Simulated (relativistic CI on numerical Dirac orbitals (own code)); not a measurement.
# Calculated levels, Mc¹⁰⁺

Computed by Dirac-Coulomb-Breit CI, orbitals from a KLI potential per configuration, model QED (radiative potential, 1s self-energy scaled to tabulated hydrogen-like ionisation energies up to Z = 110 and extrapolated), unscaled Slater integrals (own radial code, finite nucleus).

Configurations in the expansion (outside the closed core [Xe] 4f14 5d10 6s2): 5f14.6p6.6d5, 5f14.6p6.6d4.7s, 5f14.6p6.6d4.6f, 5f14.6p6.6d4.7p, 5f14.6p6.6d3.7s.7p, 5f14.6p5.6d6, 5f14.6p6.6d3.6f.7s, 5f14.6p6.6d4.6g, 5f14.6p6.6d4.7d, 5f14.6p6.6d4.8s, 5f14.6p6.6d4.5g, 5f14.6p6.6d4.8p, 5f14.6p6.6d3.5g.7p, 5f14.6p6.6d4.7f, 5f14.6p5.6d5.7s, 5f13.6p6.6d6, 5f14.6p6.6d4.9p, 5f14.6p6.6d3.7s2, 5f14.6p6.6d2.6f.7s2, 5f14.6p6.6d2.7s2.7p, 5f14.6p6.6d2.6g.7s2, 5f14.6p6.6d2.7s2.7d, 5f14.6p6.6d3.7p2, 5f14.6p6.6d2.7s.7p2, 5f14.6p6.6d2.6f.7p2, 5f14.6p6.6d2.7p3, 5f14.6p6.6d2.6g.7p2, 5f14.6p6.6d2.7p2.7d. Double excitations out of closed p, d and f shells are left out; levels of such configurations are missing from the list, as are those of other unlisted configurations, and high levels can miss mixing partners.

The lowest level is 5f14.6p6.6d5 4P_5/2, with 29 % of that term; Hund's rules for 5f14.6p6.6d5 give 6S with J = 5/2, of which the calculation keeps J, while another term leads.

| No. | Configuration | Term | J | E (cm⁻¹) | % | Next component (%) | Landé g |
| --- | --- | --- | --- | --- | --- | --- | --- |
| 1 | 5f14.6p6.6d5 | 4P | 5/2 | 0.0 | 29 | 20 2D | 1.404 |
| 2 | 5f14.6p6.6d5 | 6S | 5/2 | 33926.1 | 38 | 23 2F | 1.322 |
| 3 | 5f14.6p6.6d5 | 4G | 7/2 | 48528.9 | 36 | 22 4D | 1.166 |
| 4 | 5f14.6p6.6d5 | 4D | 3/2 | 49530.1 | 42 | 31 4P | 1.217 |
| 5 | 5f14.6p6.6d5 | 2H | 11/2 | 52311.5 | 39 | 39 4G | 1.126 |
| 6 | 5f14.6p6.6d5 | 4G | 9/2 | 56266.0 | 36 | 26 2G | 1.148 |
| 7 | 5f14.6p6.6d5 | 4D | 5/2 | 57859.6 | 34 | 25 2D | 1.153 |
| 8 | 5f14.6p6.6d5 | 4P | 1/2 | 59330.8 | 46 | 24 2S | 1.811 |
| 9 | 5f14.6p6.6d5 | 2F | 7/2 | 65238.8 | 38 | 30 2G | 1.086 |
| 10 | 5f14.6p6.6d5 | 2D | 3/2 | 79076.6 | 56 | 22 4F | 0.797 |
| 11 | 5f14.6p6.6d5 | 2D | 5/2 | 82129.5 | 31 | 26 6S | 1.273 |
| 12 | 5f14.6p6.6d5 | 4D | 7/2 | 90927.2 | 51 | 37 4G | 1.219 |
| 13 | 5f14.6p6.6d5 | 2I | 11/2 | 93939.0 | 52 | 45 4G | 1.086 |
| 14 | 5f14.6p6.6d5 | 4G | 9/2 | 95149.9 | 55 | 38 2G | 1.150 |
| 15 | 5f14.6p6.6d5 | 4D | 1/2 | 96032.7 | 74 | 14 2S | 0.558 |
| 16 | 5f14.6p6.6d5 | 4P | 3/2 | 99912.7 | 50 | 35 4F | 1.167 |
| 17 | 5f14.6p6.6d5 | 2F | 5/2 | 100962.8 | 43 | 26 4D | 1.002 |
| 18 | 5f14.6p6.6d5 | 2I | 13/2 | 101321.2 | 100 |  | 1.076 |
| 19 | 5f14.6p6.6d5 | 2G | 7/2 | 110033.7 | 56 | 37 2F | 1.003 |
| 20 | 5f14.6p6.6d5 | 2H | 9/2 | 110041.5 | 52 | 47 4F | 1.112 |
| 21 | 5f14.6p6.6d5 | 4F | 5/2 | 112061.7 | 64 | 23 2D | 1.047 |
| 22 | 5f14.6p6.6d5 | 2D | 3/2 | 115381.4 | 87 | 5 4D | 0.848 |
| 23 | 5f14.6p6.6d5 | 4P | 1/2 | 118820.6 | 38 | 30 2P | 1.829 |
| 24 | 5f14.6p6.6d5 | 2G | 7/2 | 120020.3 | 43 | 35 2F | 1.048 |
| 25 | 5f14.6p6.6d4.7s | 4P | 1/2 | 126706.4 | 44 | 33 6D | 2.550 |
| 26 | 5f14.6p6.6d5 | 2G | 9/2 | 130106.5 | 73 | 14 2H | 1.108 |
| 27 | 5f14.6p6.6d5 | 4P | 5/2 | 138813.0 | 34 | 19 2F | 1.281 |
| 28 | 5f14.6p6.6d5 | 2P | 3/2 | 144479.9 | 63 | 30 2D | 1.165 |
| 29 | 5f14.6p6.6d5 | 2D | 5/2 | 148307.1 | 61 | 23 2F | 1.127 |
| 30 | 5f14.6p6.6d5 | 2F | 7/2 | 149588.9 | 30 | 29 4F | 1.188 |

Energies count from the lowest computed level.

The mean weight of the leading LS term, summed over parents, in these 30 levels is 50 %, and that of the leading jj configuration (from the same eigenvectors) 90 %, so jj coupling describes them better and the LS labels are nominal.

At this charge energies of transitions that change n are usually good to better than 1 %, and those within a shell (Δn = 0) to a few per cent. Terms inside the open d or f shell come out 10 to 20 % too wide with unscaled integrals. Levels and lines within the n = 5 or 6 shells can be off by up to 10 % or somewhat more, and those that change n by about 2 %, since core polarisation is missing.

LS names give the leading component of a level, which can be under half, so a name can repeat, a term be missing and a line seem to break the LS rules.

Timing: the calculation behind this took 8.8 s (wall time) on one thread of Intel Xeon 6975P-C (Granite Rapids). The host was shared with other jobs, which can slow a run.
